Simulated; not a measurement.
All-electron atom: Zn in [Ar] 3d10 4s1 4p1 (not the ground configuration).

Method: Dirac Kohn-Sham, PBE, spin-unpolarised, spherical densities, point nucleus; open shells fill j = l - 1/2 first; computed with a radial shooting solver on a logarithmic mesh with Libxc functionals.

Energy parts (eV):
| part | energy |
|---|---|
| total | -48868.905 |
| kinetic | 49776.800 |
| electron-nucleus | -117837.625 |
| Hartree | 21137.728 |
| exchange-correlation | -1945.808 |

Orbitals (lengths in bohr, moments of r in powers of bohr; r(max) is where P^2 peaks):
| orbital | occ. | eigenvalue (eV) | <r> | r(max) | small-component weight |
|---|---|---|---|---|---|
| 1s1/2 | 2 | -9525.367 | 0.05031 | 0.03291 | 1.17e-02 |
| 2s1/2 | 2 | -1159.986 | 0.2260 | 0.1893 | 2.24e-03 |
| 2p1/2 | 2 | -1021.759 | 0.1959 | 0.1502 | 2.22e-03 |
| 2p3/2 | 4 | -997.8855 | 0.1993 | 0.1530 | 2.19e-03 |
| 3s1/2 | 2 | -131.3816 | 0.6811 | 0.5883 | 4.98e-04 |
| 3p1/2 | 2 | -87.6337 | 0.7062 | 0.5870 | 4.49e-04 |
| 3p3/2 | 4 | -84.5720 | 0.7170 | 0.5952 | 4.38e-04 |
| 3d3/2 | 4 | -12.5009 | 0.8986 | 0.5648 | 2.97e-04 |
| 3d5/2 | 6 | -12.1428 | 0.9067 | 0.5678 | 2.93e-04 |
| 4s1/2 | 1 | -7.3614 | 2.566 | 2.045 | 4.10e-05 |
| 4p1/2 | 1 | -2.1242 | 3.868 | 2.851 | 1.77e-05 |
| 4p3/2 | 0 | -2.0480 | 3.939 | 2.905 | 1.71e-05 |

The highest occupied level is 4p1/2 at -2.124 eV. Summed over all electrons, <r^2> = 42.02 bohr^2, which gives a Langevin (diamagnetic) susceptibility term of -33.3 x 10^-6 cm^3/mol.

The calculation behind this took 0.11 s on one thread (processor not recorded).
